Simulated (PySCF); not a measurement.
Screening by computed properties: pick the candidate that meets the target.

Species are written as SMILES; each is one conformer at its optimised geometry, gas phase, non-relativistic unless stated; the electronic structure was computed with PySCF and density fitting.

The conformers computed, where there is a choice (atom-mapped SMILES and torsion angles):
- `[N:1]#[C:2][SiH2:3][P:4]([SiH3:5])[SiH3:6]`: C2–Si3–P4–Si5 53°
- `[CH3:1][Si@H:2]([PH2:3])[O:4][SiH3:5]`: C1–Si2–O4–Si5 63°, H–P3–Si2–C1 164°, H–P3–Si2–C1 71°
- `[CH3:1][CH2:2][C:3]([CH3:4])([F:5])[F:6]`: C1–C2–C3–C4 58°
- `[CH3:1][SiH2:2][n:3]1[cH:4][n:5][cH:6][c:7]1[F:8]`: C1–Si2–N3–C4 124°

(1) Wanted: electronic spatial extent ⟨r²⟩ about the centre of nuclear charge between 1300 bohr² and 2000 bohr² (PBE0/def2-SVPD) and smallest rotational constant below 2.4 GHz (GFN2-xTB), at GFN2-xTB geometries. Which candidate meets both?
A. `[H]/N=C1\CCC1(F)F`
B. `CCC(C)(F)F`
C. `P[Si@@H](C)O[SiH3]`
D. `C(#CC[SiH3])C(Cl)(Cl)Cl`
E. `N#C[SiH2]P([SiH3])[SiH3]`

(2) Wanted: HOMO energy above -7.7 eV (PBE0/def2-SVPD) and dipole moment below 2 D (PBE0/def2-SVPD), at GFN2-xTB geometries. Which candidate meets both?
A. `FC(C)(CC)F`
B. `C[SiH2]n1cncc1F`
C. `[H]/N=C1\CCC1(F)F`
D. `N#C[SiH2]P([SiH3])[SiH3]`
E. `C[Si@H](P)O[SiH3]`

(3) Wanted: HOMO–LUMO gap below 6.7 eV (PBE0/def2-SVPD) and lowest singlet excitation below 7 eV (TDDFT PBE0/def2-SVPD), at GFN2-xTB geometries. Which candidate meets both?
A. `C[Si@H](P)O[SiH3]`
B. `N#C[SiH2]P([SiH3])[SiH3]`
C. `C[SiH2]n1cncc1F`
D. `[SiH3]CC#CC(Cl)(Cl)Cl`
E. `CCC(C)(F)F`

(4) Wanted: static isotropic polarisability between 100 au and 123 au (PBE0/def2-SVPD) and lowest triplet excitation (Tamm–Dancoff) below 4.8 eV (TDA PBE0/def2-SVPD), at GFN2-xTB geometries. Which candidate meets both?
A. `C[SiH2]n1cncc1F`
B. `C(C(Cl)(Cl)Cl)#CC[SiH3]`
C. `[H]/N=C1\CCC1(F)F`
D. `CCC(C)(F)F`
E. `N#C[SiH2]P([SiH3])[SiH3]`
F. `C[Si@H](P)O[SiH3]`

## Answers

(1) E. Computed values:
```
                 species  electronic spatial extent ⟨r²⟩ about the centre of nuclear charge  smallest rotational constant
              CCC(C)(F)F                                                          587 bohr²                     2.603 GHz
       [H]/N=C1\CCC1(F)F                                                          636 bohr²                     2.164 GHz
      P[Si@@H](C)O[SiH3]                                                         1121 bohr²                     1.103 GHz
N#C[SiH2]P([SiH3])[SiH3]                                                         1446 bohr²                     0.951 GHz
 C(#CC[SiH3])C(Cl)(Cl)Cl                                                         2580 bohr²                     0.446 GHz
```

(2) E. Computed values:
| species | HOMO energy | dipole moment |
| --- | --- | --- |
| FC(C)(CC)F | -9.28 eV | 2.52 D |
| [H]/N=C1\CCC1(F)F | -7.86 eV | 4.22 D |
| N#C[SiH2]P([SiH3])[SiH3] | -7.49 eV | 2.83 D |
| C[Si@H](P)O[SiH3] | -7.31 eV | 0.73 D |
| C[SiH2]n1cncc1F | -6.68 eV | 3.70 D |

(3) B. Computed values:
```
                 species  HOMO–LUMO gap  lowest singlet excitation
N#C[SiH2]P([SiH3])[SiH3]        6.60 eV                    5.49 eV
         C[SiH2]n1cncc1F        6.81 eV                    5.94 eV
   [SiH3]CC#CC(Cl)(Cl)Cl        6.96 eV                    5.35 eV
       C[Si@H](P)O[SiH3]        7.23 eV                    6.15 eV
              CCC(C)(F)F        9.91 eV                    8.77 eV
```

(4) B. Computed values:
```csv
species,static isotropic polarisability,lowest triplet excitation (Tamm–Dancoff)
CCC(C)(F)F,51.5 au,8.63 eV
[H]/N=C1\CCC1(F)F,54.2 au,3.89 eV
C[SiH2]n1cncc1F,82.9 au,4.45 eV
C[Si@H](P)O[SiH3],94.0 au,5.49 eV
C(C(Cl)(Cl)Cl)#CC[SiH3],122.0 au,4.62 eV
N#C[SiH2]P([SiH3])[SiH3],124.0 au,4.93 eV
```

Run times: 6 timed runs behind this (TDDFT PBE0/def2-SVPD; inputs of 12 to 15 atoms) needed 17 s to 2.3 min of wall time each (median 28 s), on one thread of various AMD EPYC, Arm Neoverse and Intel Xeon processors (where recorded). Some hosts were shared, so the times are rough.
